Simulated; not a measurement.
The gradient vanishes at this geometry of Ti(OH)4.

```xyz
9

Ti     0.0638    -0.1058    -0.0790
O      1.5102    -0.5402    -1.0680
H      2.3482    -0.0858    -1.1608
O      0.5233     0.0705     1.6539
H      0.3861     0.8121     2.2448
O     -0.6064     1.4786    -0.6116
H     -1.4262     1.7024    -1.0529
O     -1.1629    -1.4041    -0.2871
H     -1.6360    -1.9278     0.3605
```
Charge 0, spin multiplicity 1.

Task: Minimum or saddle, according to PBE0/def2-TZVP, restricted?

Result: Minimum. Modes (cm⁻¹): 76, 162, 178, 182, 196, 209 (the lowest ones).
